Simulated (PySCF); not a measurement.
Ligand series L-Cu-X. Gas-phase values, no solvent. One relaxed conformer stands for each flexible species; it need not be the lowest. Multiplicities are imposed; where one is given, others were not computed.

Level of theory: PySCF 2.14.0 with TPSSh-D3(BJ)/def2-TZVP // TPSS-D3(BJ)/def2-SVP. All candidates: neutral, multiplicity 1. 

The HOMO–LUMO gap is 4.57 eV and the LUMO comes out as -1.90 eV. The HOMO comes out as -6.47 eV.

Q: Name which member has these values.
A. [Cu(CO)(H)]
B. [Cu(NH3)(CH3)]
C. [Cu(H2O)(CN)]
D. [Cu(H2O)(H)]

A: C, [Cu(H2O)(CN)]. The others give [Cu(CO)(H)]: 3.63 eV, -2.87 eV, -6.50 eV; [Cu(NH3)(CH3)]: 4.04 eV, -0.70 eV, -4.74 eV; [Cu(H2O)(H)]: 4.04 eV, -1.16 eV, -5.20 eV
